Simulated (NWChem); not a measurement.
```tsv
	SMILES	formula	geometry optimised at
A	CO[Te]O	CH4O2Te	PBE0/def2-SVP
B	S[SiH](Cl)Cl	SiH2SCl2	PBE0/def2-SVP
C	[F][Be][Cl]	BeClF	B3LYP/6-31G* (spherical d)
D	C(=CN)=CN	C3H6N2	PBE-D3(BJ)/def2-SVP
```

Task: Rank by vertical ionisation energy (ΔSCF), lowest first, as NWChem gives it at B3LYP/def2-SVP; def2 core potentials past Kr. Flexible species stand in one conformer each, which need not be the lowest.

Result: D (7.54 eV), A (8.41 eV), B (10.23 eV), C (12.65 eV)
